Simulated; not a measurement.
The numbers below are computed, except where a source is named.
All-electron atom: the actinium ion Ac69+ in [Ar] 4s2 (not the ground configuration).

Level of theory: scalar-relativistic Kohn-Sham, PBE, spin-polarised, spherical densities, point nucleus (a radial shooting solver on a logarithmic mesh with Libxc functionals).

Energy parts (eV):
| part | energy |
|---|---|
| total | -546685.61 |
| kinetic | 657813.46 |
| electron-nucleus | -1253406.59 |
| Hartree | 55224.57 |
| exchange-correlation | -6317.05 |

Orbitals (lengths in bohr, moments of r in powers of bohr):
| orbital | occ. | eigenvalue (eV) | <r^2> | <r> | <r^4> | <1/r> |
|---|---|---|---|---|---|---|
| 1s | 2 | -112858.9 | 0.0002866 | 0.01431 | 2.324e-07 | 116.0 |
| 2s | 2 | -25380.12 | 0.004237 | 0.05973 | 0.00003116 | 27.51 |
| 2p | 6 | -22222.16 | 0.003711 | 0.05510 | 0.00002716 | 23.32 |
| 3s | 2 | -9844.204 | 0.02460 | 0.1467 | 0.0008925 | 10.81 |
| 3p | 6 | -8935.686 | 0.02525 | 0.1477 | 0.0009708 | 9.625 |
| 3d | 0 | -8262.606 | 0.01997 | 0.1316 | 0.0006612 | 8.974 |
| 4s | 2 | -5106.005 | 0.08758 | 0.2788 | 0.01056 | 5.569 |
| 4p | 0 | -4745.296 | 0.09277 | 0.2859 | 0.01200 | 5.101 |

The highest occupied level is 4s at -5106.0 eV. The configuration is held as typed, so some empty levels lie below it. The density falls to 0.001 e/bohr^3 at r = 0.68 bohr.

Timing: the calculation behind this took 0.14 s on one thread (processor not recorded).
